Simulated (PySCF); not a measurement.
**How methods differ on the ionisation energy of Sg⁶⁷⁺**

Sg⁶⁷⁺ [Kr] 4d3 (4F) → Sg⁶⁸⁺ [Kr] 4d2 (3F), as a difference of total energies. Computed with PySCF 2.14 in an even-tempered Gaussian basis (17 s from 11 bohr⁻², ratio 2.5; 14 p from 15 bohr⁻², ratio 2.5; 8 d from 15 bohr⁻², ratio 2.5; 4 f from 63 bohr⁻², ratio 2.7; 3 g from 94 bohr⁻², ratio 2.7), with scalar relativity by spin-free X2C-1e. Correlated levels: outer shells: [Ar] 3d10 frozen; virtual orbitals above 40 to 60 times the deepest correlated orbital energy dropped. The calculations carry no spin-orbit coupling.

| method | ionisation energy (eV) |
| --- | --- |
| UHF | 4781.2 |
| LDA | 4782.5 |
| PBE | 4782.8 |
| PBE0 | 4782.9 |
| r2SCAN | 4783.5 |
| revPBE | 4782.8 |
| M06 | 4783.6 |
| MP2 (outer shells) | 4781.0 |
| SCS-MP2 (outer shells) | 4780.9 |

Spin-orbit coupling is strong in these open shells (close to jj coupling). The scalar numbers leave it out and a first-order estimate fails, so it can dominate the gap to the real levels.

Breit and QED terms and the two-electron picture change are absent.

For comparison: 4840 ± 40 eV (theoretical estimate listed by NIST; NIST Atomic Spectra Database, ionization energies).
